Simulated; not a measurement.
The same path of BFH3NO + H2 (9 atoms, charge 0, multiplicity 1) was run twice with different band settings. Lost on the way: H8–H9. Made: B1–H8, N2–H9.

These are results of an electronic-structure code, RKS PBE0-D4/def2-SVP, not measurements.

Relaxed end points:

```xyz
9
Properties=species:S:1:pos:R:3
B 0.106 -0.670 0.154
N 0.021 -0.251 1.499
H -0.836 -0.149 2.023
H 0.855 -0.075 2.041
F 1.320 -0.799 -0.391
O -0.952 -0.954 -0.652
H -1.806 -0.838 -0.228
H -0.513 3.094 1.125
H -0.343 2.351 1.157
```

```xyz
9
Properties=species:S:1:pos:R:3
B -0.333 0.417 0.058
N 0.011 0.387 1.730
H -0.849 0.559 2.250
H 0.372 -0.529 2.001
F 0.906 0.115 -0.495
O -1.318 -0.574 -0.134
H -0.925 -1.341 -0.559
H -0.711 1.574 -0.104
H 0.697 1.100 1.983
```

Common settings: movable images 7; climbing image yes; spring 5.0 eV/Å²; optimiser quadratic models (default); start path through a guess of the saddle point; iteration limit 60; end points relaxed.

| run | force threshold |
| --- | --- |
| 1 | 0.05 eV/Å |
| 2 | 0.2 eV/Å |

Question: What does each run give, and how far can it be trusted?

Answer: Run 1: converged after 41 iterations, highest image 1.868 eV above the first end. The profile has 2 maxima (images 4, 6) with wells between them (image 5): this band takes more than one step, which may be the mechanism or a detour left from its start path. Neighbouring images differ by up to 1.6 eV, so the band resolves the path poorly. A vibrational analysis at the climbing image gives one clearly imaginary mode, 1440i cm⁻¹: a first-order saddle point.
Run 2: converged after 10 iterations, highest image 1.881 eV above the first end. The threshold of 0.2 eV/Å is loose, so the images may lie well off the minimum-energy path. Neighbouring images differ by up to 1.5 eV, so the band resolves the path poorly. The order of the stationary point at the top wasn't checked.
The orbitals stay closed-shell, which can raise the energy where a bond breaks towards radicals; this wasn't checked here.

Wall times: PBE0-D4/def2-SVP relaxation (2 runs, 9 atoms), 16 to 26 s each; PBE0-D4/def2-SVP vibrational analysis, 28 s; PBE0-D4/def2-SVP path search (2 runs, 9 atoms), 57 s to 3.6 min each. They ran on 2 threads of Intel Xeon 6975P-C (Granite Rapids). Launch command: `dft run input.yaml --threads 2 --pin off --max-ram 3072MiB --backend cpu --events-out ev --progress --plain --runs-dir out`. The times give a sense of scale, and aren't a controlled comparison. The hosts were shared with other jobs. The program was a development build.
